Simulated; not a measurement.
Reactions of C₂H₄InN (`[InH2][C]1=NC1`).

Gas-phase electronic energies from the program, PBE0-D4/def2-TZVP geometries. CCSD(T)/CBS adds triple-zeta CCSD(T) − MP2 to the extrapolated MP2 energy (def2 sets, frozen cores). This one scheme is used for every species, atoms too. DFT in def2-TZVPP. No spin–orbit coupling; open shells (•) take unrestricted orbitals. Spin–orbit coupling would lower the free atoms: a little for C; strongly for In. Elements past krypton have def2 core potentials. For In, Se outer-core shells are correlated without core-valence functions, so the limit isn't a true one: a few kJ/mol of doubt a bond, and 10 to 20 or more in all where bonds break to atoms. Scalar relativity is left out up to krypton. One conformer a species, not always the lowest.

| reaction | B2PLYP (kcal/mol) | CCSD/CBS(def2) (kcal/mol) | CCSD(T)/CBS(def2) (kcal/mol) |
| --- | --- | --- | --- |
| `[InH2][C]1=NC1` + `N=C(O)O` → `N=C(O)[O][InH2]` + `C1=NC1` | -11.1 | -12.0 | -12.1 |
| `[InH2][C]1=NC1` → `[CH3][InH][C]#N` | -56.5 | -56.9 | -56.1 |
| `[InH2][C]1=NC1` + H₂S → `[SH][InH2]` + `C1=NC1` | -21.5 | -21.4 | -21.3 |
| `[InH2][C]1=NC1` + `CC(C)(C)N` → `CC(C)(C)[NH][InH2]` + `C1=NC1` | -1.8 | -2.8 | -3.7 |
| `[InH2][C]1=NC1` + `N[SiH3]` → `N[SiH2][InH2]` + `C1=NC1` | -0.9 | -1.6 | -1.4 |
| `[InH2][C]1=NC1` + `[SiH3][SeH]` → `[SeH][InH2]` + `[SiH3]C1=NC1` | -16.7 | -16.2 | -16.1 |
| `[InH2][C]1=NC1` → `C#[C][InH][NH2]` | -29.9 | -32.1 | -31.7 |
| `[InH2][C]1=NC1` → 2 C• + 4 H• + In• + N• | 624.7 | 617.9 | 632.4 |
| `[InH2][C]1=NC1` + `C#COC` → `C#[C][InH2]` + `COC1=NC1` | -20.0 | -19.9 | -20.2 |
| `[InH2][C]1=NC1` + `C[SeH]` → `C[Se][InH2]` + `C1=NC1` | -24.4 | -25.2 | -25.3 |

Largest T1 diagnostic: 0.016, for `N=C(O)[O][InH2]`.

Wall-clock times of runs on species here (3 to 18 atoms): PBE0-D4/def2-TZVPP single point (20 runs), 0.25 to 14 s each on 2 to 4 threads, plus one NVIDIA H100 GPU for one of the runs; PBE0-D4/def2-TZVP vibrational analysis (18 runs), 2.9 s to 7.5 min each on 2 to 4 threads, plus one NVIDIA H100 GPU for one of the runs. They ran on various AMD EPYC, Arm Neoverse and Intel Xeon processors (where recorded). Some hosts and some GPUs were shared, so the times are rough. The program was a development build.
